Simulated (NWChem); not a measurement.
System: InNH4F2; SMILES of its parts N.[F][InH][F]

```xyz
8

In    -0.3724    -0.1904     0.0000
H     -1.2433    -1.6545     0.0000
F     -0.1633     0.9634    -1.5952
F     -0.1633     0.9634     1.5952
N      1.9365    -0.2520     0.0000
H      2.1490     0.3095     0.8274
H      2.5157    -1.0893     0.0000
H      2.1490     0.3095    -0.8274
```
Atoms are numbered in this order, from 1.

Results from NWChem. STO-3G and 3-21G are far too small for this property and stand as cheap habits. Geometry: optimised at PBE0/def2-SVP. def2 effective core potentials on In; no spin-orbit coupling. B3LYP is NWChem's, with the RPA form of VWN correlation. Field at 589 nm.

Problem. Among these, which level gives the lowest value of “anisotropy (bohr³)”?
(A) B3LYP/STO-3G (all-electron, non-relativistic)
(B) B3LYP/def2-SVP (core potentials)
(C) B3LYP/def2-SVPD (core potentials)

Solution. A, B3LYP/STO-3G (all-electron, non-relativistic). Values: B3LYP/STO-3G (all-electron, non-relativistic) 1.7; B3LYP/def2-SVPD (core potentials) 8.6; B3LYP/def2-SVP (core potentials) 9.1
